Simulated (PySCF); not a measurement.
Which determinant of InAt⁺ lies lowest?

Unrestricted PBE0; PySCF, scalar-relativistic core potentials, basis sets In def2-SVP with ECP28, At def2-SVP with ECP60. Outer shells of the fragments: In+ 4d10 5s2; At 5d10 6s2 6p5.

Followed along the bond (rough minima from three points):

```
2Ms+1   unpaired  ⟨S²⟩ at the start  R at minimum (Å)  Te (eV)
    2        π ↑               0.75              3.41     0.00
    2        σ ↑               0.76              2.84     0.14
    4  σ ↑, π ↑↑               3.76              3.03     3.84
```

Solutions found at the starting distance of 2.915 Å, counted from the lowest of them; the search is not exhaustive and high or unbound solutions are not listed, so other states can lie among these:

```tsv
2Ms+1	unpaired	term	E (eV)	⟨S²⟩	⟨Lz²⟩	μ (D)
2	σ ↑	²Σ⁺	0.00	0.76	0.00	-6.26
2	π ↑	²Π	0.16	0.75	1.00	-3.38
4	σ ↑, π ↑↑	mixed	3.71	3.76	2.01	-1.04
4	σ ↑, π ↑↑	mixed	3.83	3.76	2.01	-1.03
2	σ ↑, π ↑↓	mixed	3.98	1.75	2.01	-1.28
4	σ ↑↑, π ↑	⁴Π	4.98	3.75	1.00	-0.93
4	π ↑↑↑	⁴Π	5.79	3.76	1.00	4.38
4	σ ↑↑, π ↑	⁴Π	6.10	3.76	1.00	-4.24
4	σ ↑↑↑	⁴Σ⁺	7.53	3.76	0.00	-4.95
```

A term symbol is given only where ⟨S²⟩ and ⟨Lz²⟩ are close to those of a pure state; real π, δ and φ orbitals otherwise mix terms. A positive dipole points towards At; it is taken about the centre of mass and depends on that origin.

**Question.** Compare the gap between the two lowest followed solutions at the starting distance with the gap between their minima.

**Answer.** At PBE0 the second solution (doublet, unpaired electrons σ ↑) lies -0.16 eV from the first (doublet, unpaired electrons π ↑) at 2.915 Å and +0.14 eV at the minima; the two curves relax by different amounts, since their minima lie near 2.84 and 3.41 Å.

These are scalar-relativistic numbers at best; spin–orbit coupling would shift them, the dissociation energy most. Counting both spins, an empty level lies below a filled one in some of these solutions, because spin and occupation are held.

Time and hardware: the PySCF run behind this (2 atoms in its input) took 11 s of wall time on one thread (processor not recorded).
